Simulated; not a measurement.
Calculated with an electronic-structure code (gas phase, PBE0-D4/def2-TZVP geometries, no zero-point term in ΔE). CCSD(T)/CBS is the MP2 limit (def2-TZVPP, def2-QZVPP) plus CCSD(T) − MP2 in def2-TZVPP, frozen cores. Functionals use def2-TZVPP. B3LYP here is the variant with VWN-RPA as its local correlation; programs differ in this. def2 core potentials past Kr. For Ga, Zr outer-core shells are correlated without core-valence functions, which leaves a few kJ/mol of doubt a bond. Scalar relativity is left out up to krypton. Each species was taken in one conformer, which may not be the lowest.

Consider the substitution at a C–Ga bond: `C[CH2][Ga]([Cl])[O]C(C)C` + `CC[O][Zr]([OH])([OH])[O]CC` → `CC[O][Zr]([OH])([O]CC)[O]CC` + `CC(C)[O][GaH][Cl]`.

`C[CH2][Ga]([Cl])[O]C(C)C`:

Z-matrix (Å, degrees):
```
C
C 1 1.524
H 1 1.092 2 111.8
H 1 1.094 2 111.0 3 -120.2
H 1 1.092 2 111.7 3 119.7
Ga 2 1.954 1 114.3 3 -59.5
H 2 1.094 1 111.5 3 179.3
H 2 1.094 1 111.4 3 61.5
O 6 1.772 2 119.8 1 2.0
Cl 6 2.162 2 121.2 1 -177.9
C 9 1.415 6 130.2 2 -179.8
C 11 1.517 9 111.4 6 -63.0
C 11 1.517 9 111.3 6 63.2
H 11 1.098 9 105.1 6 -179.9
H 12 1.092 11 110.3 9 -53.7
H 12 1.094 11 110.7 9 66.7
H 12 1.093 11 110.8 9 -173.5
H 13 1.093 11 110.8 9 173.7
H 13 1.094 11 110.7 9 -66.6
H 13 1.092 11 110.3 9 53.9
```

`CC[O][Zr]([OH])([OH])[O]CC`:

```xyz
21

C    -0.867    2.179   -2.275
C     0.422    1.630   -1.700
O     0.265    0.328   -1.240
Zr   -0.146   -1.439   -0.604
O     1.067   -2.717   -1.405
O    -1.980   -1.870   -1.041
O     0.078   -1.438    1.307
C     0.279   -1.146    2.651
C     0.705    0.292    2.853
H    -1.653    2.185   -1.517
H    -0.723    3.202   -2.632
H    -1.205    1.564   -3.113
H     0.763    2.265   -0.871
H     1.211    1.649   -2.464
H     1.791   -3.276   -1.663
H    -2.840   -2.214   -1.255
H     1.043   -1.823    3.055
H    -0.649   -1.344    3.205
H     0.859    0.503    3.915
H     1.638    0.494    2.322
H    -0.059    0.975    2.473
```

`CC[O][Zr]([OH])([O]CC)[O]CC`:

Cartesian coordinates in Å:
```
C -1.668 -2.325 -1.325
C -2.304 -1.293 -0.420
O -1.512 -0.157 -0.303
Zr -0.294 1.331 -0.247
O -1.130 2.895 -1.028
O 1.297 0.864 -1.227
C 2.404 0.394 -1.924
C 2.258 -1.071 -2.278
O 0.181 1.661 1.591
C 0.396 1.677 2.964
C -0.341 0.550 3.658
H -1.521 -1.917 -2.328
H -2.303 -3.212 -1.404
H -0.695 -2.632 -0.935
H -3.289 -1.008 -0.812
H -2.469 -1.721 0.578
H -1.469 3.728 -1.336
H 3.305 0.543 -1.314
H 2.534 0.988 -2.838
H 1.375 -1.229 -2.900
H 3.135 -1.422 -2.827
H 2.153 -1.675 -1.374
H 1.473 1.597 3.162
H 0.067 2.643 3.369
H -0.005 -0.419 3.279
H -1.416 0.630 3.483
H -0.163 0.579 4.736
```

`CC(C)[O][GaH][Cl]`:

```xyz
14

C    -1.226   -0.751   -0.526
C    -0.094   -0.673    0.480
C    -0.240    0.505    1.424
O     1.168   -0.662   -0.165
Ga    1.860    0.522   -1.275
Cl    0.736    2.271   -1.823
H    -1.277    0.163   -1.124
H    -2.186   -0.875   -0.019
H    -1.081   -1.601   -1.196
H    -0.097   -1.595    1.075
H     0.597    0.537    2.125
H    -0.271    1.446    0.869
H    -1.165    0.424    2.001
H     3.275    0.289   -1.846
```

| level | ΔE (kJ/mol) | difference from CCSD(T)/CBS |
| --- | --- | --- |
| PBE0-D4 | 59.1 | -8.2 |
| B3LYP-D4 | 55.7 | -11.6 |
| ωB97X-V | 54.9 | -12.4 |
| B3LYP | 55.0 | -12.3 |
| MP2/def2-TZVPP | 67.6 | 0.3 |
| SCS-MP2/def2-TZVPP | 60.7 | -6.6 |
| CCSD(T)/def2-TZVPP | 59.1 | -8.2 |
| HF/def2-QZVPP | 44.6 | -22.7 |
| HF/CBS(def2) | 44.5 | -22.8 |
| CCSD/CBS(def2) | 67.3 | 0.0 |
| CCSD(T)/CBS | 67.3 | 0 |

Largest T1 diagnostic among the species: 0.015.

In def2-TZVPP, CCSD(T) changes the Hartree–Fock value by +13.6 kJ/mol (the triples alone add −0.0 kJ/mol) and MP2 changes it by +22.0 kJ/mol.

CCSD(T)/CBS has its own doubt, a few kJ/mol and more with outer-core shells, so smaller differences from it don't rank the levels.

Wall-clock times of runs on species here (14 to 27 atoms): PBE0-D4/def2-TZVPP single point (4 runs), 3.1 to 14 s each; wB97X-V/def2-TZVPP single point (4 runs), 4.2 to 17 s each; B3LYP-D4/def2-TZVPP single point (4 runs), 3.9 to 15 s each; MP2/def2-QZVPP single point (4 runs), 7 to 17 s each; CCSD(T)/def2-TZVPP single point (4 runs), 15 to 84 s each; PBE0-D4/def2-TZVP relaxation (4 runs), 43 s to 4.4 min each. They ran on one NVIDIA H100 GPU, with 2 to 11 threads of AMD EPYC 7R13 (where recorded). Some hosts and some GPUs were shared with other jobs. The program was a development build.
